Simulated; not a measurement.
C2H9BN2 can be A, `BN(C)CN`, or B, `CN(C)BN`.

Isolated molecules relaxed with PBE0-D4/def2-TZVP; ΔE leaves out vibrations. CBS: MP2 limit from def2 TZ/QZ plus the TZ coupled-cluster correction, frozen cores. DFT in def2-TZVPP. B3LYP here is the variant with VWN-RPA as its local correlation; programs differ in this. One conformer a species, not always the lowest.

A:

Z-matrix (Å, degrees):
```
C
N 1 1.447
H 1 1.096 2 110.9
H 1 1.096 2 110.9 3 -119.4
H 1 1.088 2 109.9 3 120.3
C 2 1.470 1 111.2 3 59.7
B 2 1.384 1 122.7 3 -120.3
N 6 1.423 2 117.6 1 -180.0
H 6 1.097 2 107.5 1 -57.1
H 6 1.097 2 107.5 1 57.1
H 7 1.198 2 118.3 1 0.0
H 7 1.196 2 120.8 1 -180.0
H 8 1.012 6 111.4 2 -59.9
H 8 1.012 6 111.4 2 59.9
```

B:

Z-matrix (Å, degrees):
```
C
N 1 1.437
H 1 1.098 2 111.3
H 1 1.090 2 111.4 3 120.0
H 1 1.098 2 111.4 3 -119.8
C 2 1.439 1 113.2 3 59.2
B 2 1.411 1 124.8 3 -121.1
H 6 1.099 2 111.4 1 -59.8
H 6 1.089 2 109.9 1 -179.9
H 6 1.099 2 111.5 1 60.0
N 7 1.411 2 124.4 1 0.0
H 7 1.200 2 117.8 1 180.0
H 11 1.004 7 125.6 2 -0.2
H 11 1.003 7 121.0 2 179.9
```

Task: Which is lower in electronic energy at CCSD(T)/CBS, and by how much? (Best estimate.)

Result: Computed: B, by 34.1 kcal/mol.

Task: Give E(B) − E(A) in kcal/mol with CCSD/def2-TZVPP, PBE0-D4, r2SCAN-D4, B3LYP, B3LYP-D4, HF/def2-TZVPP, CCSD(T)/def2-TZVPP. (Best estimate.)

Result: The calculation gave: CCSD/def2-TZVPP -33.9, PBE0-D4 -34.3, r2SCAN-D4 -34.8, B3LYP -35.1, B3LYP-D4 -34.8, HF/def2-TZVPP -35.6, CCSD(T)/def2-TZVPP -33.4. None reverses the order clearly.

Largest T1 diagnostic: 0.012.

In def2-TZVPP, CCSD(T) changes the Hartree–Fock value by +2.2 kcal/mol (the triples alone add +0.5 kcal/mol) and MP2 changes it by +1.0 kcal/mol.

Wall-clock times of runs on species here (14 atoms): PBE0-D4/def2-TZVPP single point (2 runs), 1.2 to 2.9 s each; r2SCAN-D4/def2-TZVPP single point (2 runs), 1.8 to 4.8 s each; B3LYP-D4/def2-TZVPP single point (2 runs), 1.9 to 4.6 s each; PBE0-D4/def2-TZVP relaxation (2 runs), 10 to 40 s each; CCSD(T)/def2-TZVPP single point (2 runs), 77 s to 3.6 min each; PBE0-D4/def2-TZVP vibrational analysis, 3 min. They ran on 4 threads of AMD EPYC 9R45 (where recorded). Some hosts were shared, so the times are rough. The program was a development build.
